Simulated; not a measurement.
C2H8FNSi can be A, `C[SiH2]NCF`, or B, `CN([SiH3])CF`.

Calculated with an electronic-structure code (gas phase, PBE0-D4/def2-TZVP geometries, no zero-point term in ΔE). CBS: MP2 limit from def2 TZ/QZ plus the TZ coupled-cluster correction, frozen cores. Functionals use def2-TZVPP. B3LYP here is the variant with VWN-RPA as its local correlation; programs differ in this. Each species was taken in one conformer, which may not be the lowest.

(1) Which isomer does CCSD(T)/CBS put lower? Give the gap. (An estimate is asked.)

(2) Give E(B) − E(A) in kcal/mol with ωB97M-V, MP2/def2-TZVPP, B3LYP, PBE-D4, B2PLYP, PBE0-D4, B3LYP-D4. (Estimate.)

Largest T1 diagnostic: 0.011.

## Answers

(1) The program gave: A, by 18.1 kcal/mol.

(2) The program gave: ωB97M-V 18.4, MP2/def2-TZVPP 18.0, B3LYP 17.9, PBE-D4 17.8, B2PLYP 17.9, PBE0-D4 18.1, B3LYP-D4 17.4. None reverses the order clearly.

Wall times of runs on species here (13 atoms): PBE-D4/def2-TZVPP single point (2 runs), 3.1 s each; CCSD(T)/def2-TZVPP single point (2 runs), 4.8 to 4.9 min each. They ran on 4 threads of Arm Neoverse V1. The hosts were shared, and the program was a development build.
